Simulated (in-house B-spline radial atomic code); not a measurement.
Ionisation energies with and without relativity, with size and susceptibility from the Dirac run. Dirac energy differences include first-order Breit, QED and recoil terms. NIST's values go from ground level to ground level; the uncertainty of those that are theory runs from under 0.1 % in few-electron ions to several per cent in heavy many-electron ones. Computed with a radial B-spline atomic code at the basis-set limit: non-relativistic Hartree-Fock and Dirac-Hartree-Fock, averages of the configuration (point nuclei without relativity, finite nuclei with it).

| ion | configuration | configuration after | ionisation non-relativistic (eV) | ionisation Dirac Breit and QED (eV) | tabulated value (eV) | tabulated kind | radius at density 0.001 (bohr) | diamagnetic susceptibility (10⁻⁶ cm³/mol) |
| --- | --- | --- | --- | --- | --- | --- | --- | --- |
| Mg2+ | [He] 2s2 2p6 | [He] 2s2 2p5 | 78.65 | 78.61 | 80.1436 | measured | 2.174 | -3.7304 |
| Cu2+ | [Ar] 3d9 | [Ar] 3d8 | 36.14 | 35.84 | 36.841 | measured | 2.829 | -11.91 |
| Zn2+ | [Ar] 3d10 | [Ar] 3d9 | 37.48 | 37.15 | 39.7233 | measured | 2.785 | -11.669 |
| Ga2+ | [Ar] 3d10 4s1 | [Ar] 3d10 | 29.18 | 29.61 | 30.72576 | measured | 3.335 | -14.005 |
| Sr2+ | [Ar] 3d10 4s2 4p6 | [Ar] 3d10 4s2 4p5 | 42.13 | 42.22 | 42.88353 | measured | 3.332 | -20.846 |
| In2+ | [Kr] 4d10 5s1 | [Kr] 4d10 | 25.55 | 26.59 | 28.04415 | measured | 3.601 | -25.648 |
| Tb2+ | [Xe] 4f9 | [Xe] 4f8 | 24.75 | 20.59 | 21.82 | semi-empirical | 3.391 | -30.38 |
| Bi2+ | [Xe] 4f14 5d10 6s2 6p1 | [Xe] 4f14 5d10 6s2 | 22.59 | 23.09 | 25.57075 | measured | 3.966 | -39.587 |
| Ac2+ | [Rn] 7s1 | [Xe] 4f14 5d10 6s2 6p6 | 15.12 | 16.60 | 17.436 | semi-empirical | 4.602 | -54.848 |
| No2+ | [Rn] 5f14 | [Rn] 5f13 | 34.58 | 24.85 | 25.8 | semi-empirical | 3.411 | -40.132 |
| Lr2+ | [Rn] 5f14 7s1 | [Rn] 5f14 | 17.36 | 20.58 | 21.8 | tabulated theory | 4.098 | -45.374 |
| Hs2+ | [Rn] 5f14 6d5 7s1 | [Rn] 5f14 6d4 7s1 | - | 26.97 | 29.3 | semi-empirical | 4.009 | -48.974 |

Time and hardware: 47 timed runs behind this took 0.02 to 2.3 s of wall time each (median 0.8 s), on one thread (processor not recorded).
